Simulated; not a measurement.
Reaction (atomization): `C=C1[SiH2]CC1Cl` → 4 C• + Cl• + 7 H• + Si•

Gas-phase electronic energies from the program, PBE0-D4/def2-TZVP geometries. CCSD(T)/CBS is the MP2 limit (def2-TZVPP, def2-QZVPP) plus CCSD(T) − MP2 in def2-TZVPP, frozen cores. This one scheme is used for every species, atoms too. DFT in def2-TZVPP. B3LYP here is the variant with VWN-RPA as its local correlation; programs differ in this. No spin–orbit coupling; open shells (•) take unrestricted orbitals. Spin–orbit coupling would lower the free atoms: a little for C, Cl, Si.

| level | ΔE (kJ/mol) | difference from CCSD(T)/CBS |
| --- | --- | --- |
| PBE-D4 | 5164.3 | 128.7 |
| ωB97X-V | 5056.1 | 20.5 |
| B2PLYP | 4978.9 | -56.7 |
| PBE0 | 5060.7 | 25.1 |
| B3LYP | 4975.2 | -60.4 |
| SCS-MP2/def2-TZVPP | 4961.7 | -73.9 |
| CCSD/def2-TZVPP | 4827.5 | -208.1 |
| HF/def2-QZVPP | 3726.3 | -1309.3 |
| MP2/CBS(def2) | 5126.0 | 90.4 |
| CCSD/CBS(def2) | 4952.8 | -82.8 |
| CCSD(T)/CBS | 5035.6 | 0 |

Largest T1 diagnostic among the species: 0.012.

In def2-TZVPP, CCSD(T) changes the Hartree–Fock value by +1189.1 kJ/mol (the triples alone add +82.8 kJ/mol) and MP2 changes it by +1279.5 kJ/mol; breaking electron pairs costs correlation energy, which Hartree–Fock lacks. The D4 term adds +57.1 kJ/mol with B3LYP and +30.0 kJ/mol with PBE0; it sums over pairs of atoms, weighted by their polarisabilities, and B3LYP, whose exchange is more repulsive, gets the larger term.

For atomizations the MP2-based limit and the directly extrapolated one differ by several kJ/mol either way, and by 10 to 25 for some Ge, Se and Sn compounds, so smaller differences from it don't rank the levels.

Wall times of runs on species here (13 atoms): PBE0-D4/def2-TZVPP single point, 3.6 s; PBE-D4/def2-TZVPP single point, 3.8 s; wB97X-V/def2-TZVPP single point, 3.8 s; MP2/def2-QZVPP single point, 6 s; CCSD(T)/def2-TZVPP single point, 7.5 s; PBE0-D4/def2-TZVP relaxation, 19 s. They ran on one NVIDIA H100 GPU, with 2 threads of AMD EPYC 7R13. The hosts and some GPUs were shared with other jobs. The program was a development build.
